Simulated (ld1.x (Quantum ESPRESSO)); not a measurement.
# Logarithmic derivatives: Re (Z = 75), PAW

- Element: Re
- Generator: ld1.x (Quantum ESPRESSO) 7.5
- Type: PAW
- Functional: PBE
- Relativity: scalar-relativistic
- Frozen core: [Kr] 4d10 4f14
- Valence charge: 15
- Reference configuration: 5s2 5p6 5d5 6s2 6p0
- Partial waves: 5s (bound): rcut 1.55, rcutus 1.70 bohr; 6s (bound): rcut 1.55, rcutus 1.70 bohr; 5p (bound): rcut 1.60, rcutus 2.25 bohr; 6p (bound, empty): rcut 1.60, rcutus 2.25 bohr; 5d (bound): rcut 2.20, rcutus 2.60 bohr; 5d channel at 0.6 Ry: rcut 2.20, rcutus 2.60 bohr
- Local potential: all-electron potential smoothed inside 1.55 bohr (lloc = -2)
- Core correction: Bessel-smoothed model core, default radius (core density twice the valence density)
- Augmentation charge: BG, radius 1.65 bohr

The phase is arctan(r·u′/u) with u = r·R(r), unwrapped; energies in Ry, scanned from -8 to 5 Ry. A pole is an energy at which the radial function vanishes at the test radius. The pseudo phase is shifted by a multiple of π to meet the all-electron one at the reference energy, and phase errors are pseudo minus all-electron; the curves can meet again beyond the range given. Levels narrower than the energy grid can be missing from the lists of poles.

| channel | radius (bohr) | reference energy (Ry) | poles, all-electron | poles, pseudo | unbroken range about the reference energy with phases within 0.05 rad | phase error 1 Ry above the reference energy (rad) |
| --- | --- | --- | --- | --- | --- | --- |
| p | 2.86 | -0.10 | -3.42, 2.71 | -3.42, 2.56 | above -2.4 | -0.018 |
| d | 2.86 | -0.39 | -0.03 | -0.05 | -0.5 to 1.1 | +0.000 |

The ghost test of this file was not conclusive. Its overlap operator is not positive definite in a basis up to 400 Ry (lowest eigenvalue s -1.48, p -0.51, d -0.86), so the file is unfit for use: the generalised eigenproblem breaks down once the basis is large enough, and its test numbers describe a broken file.

Phases in the d channel:

```json
{"E (Ry)": "-8.00", "all-electron": "1.447", "pseudo": "1.331"}
{"E (Ry)": "-7.52", "all-electron": "1.443", "pseudo": "1.364"}
{"E (Ry)": "-7.04", "all-electron": "1.438", "pseudo": "1.376"}
{"E (Ry)": "-6.56", "all-electron": "1.433", "pseudo": "1.380"}
{"E (Ry)": "-6.08", "all-electron": "1.428", "pseudo": "1.380"}
{"E (Ry)": "-5.60", "all-electron": "1.422", "pseudo": "1.377"}
{"E (Ry)": "-5.12", "all-electron": "1.415", "pseudo": "1.372"}
{"E (Ry)": "-4.64", "all-electron": "1.406", "pseudo": "1.365"}
{"E (Ry)": "-4.16", "all-electron": "1.397", "pseudo": "1.356"}
{"E (Ry)": "-3.68", "all-electron": "1.385", "pseudo": "1.344"}
{"E (Ry)": "-3.20", "all-electron": "1.370", "pseudo": "1.329"}
{"E (Ry)": "-2.72", "all-electron": "1.351", "pseudo": "1.308"}
{"E (Ry)": "-2.24", "all-electron": "1.324", "pseudo": "1.280"}
{"E (Ry)": "-1.76", "all-electron": "1.282", "pseudo": "1.235"}
{"E (Ry)": "-1.28", "all-electron": "1.198", "pseudo": "1.147"}
{"E (Ry)": "-0.80", "all-electron": "0.892", "pseudo": "0.826"}
{"E (Ry)": "-0.32", "all-electron": "-1.251", "pseudo": "-1.254"}
{"E (Ry)": "0.16", "all-electron": "-1.657", "pseudo": "-1.670"}
{"E (Ry)": "0.64", "all-electron": "-1.789", "pseudo": "-1.788"}
{"E (Ry)": "1.12", "all-electron": "-1.920", "pseudo": "-1.873"}
{"E (Ry)": "1.60", "all-electron": "-2.155", "pseudo": "-1.961"}
{"E (Ry)": "2.08", "all-electron": "-2.827", "pseudo": "-2.077"}
{"E (Ry)": "2.56", "all-electron": "-3.930", "pseudo": "-2.250"}
{"E (Ry)": "3.04", "all-electron": "-4.354", "pseudo": "-2.537"}
{"E (Ry)": "3.52", "all-electron": "-4.515", "pseudo": "-3.000"}
{"E (Ry)": "4.00", "all-electron": "-4.600", "pseudo": "-3.537"}
{"E (Ry)": "4.48", "all-electron": "-4.654", "pseudo": "-3.926"}
{"E (Ry)": "4.96", "all-electron": "-4.694", "pseudo": "-4.156"}
```

Cost: the run behind this took 2.3 s on one thread (processor not recorded).
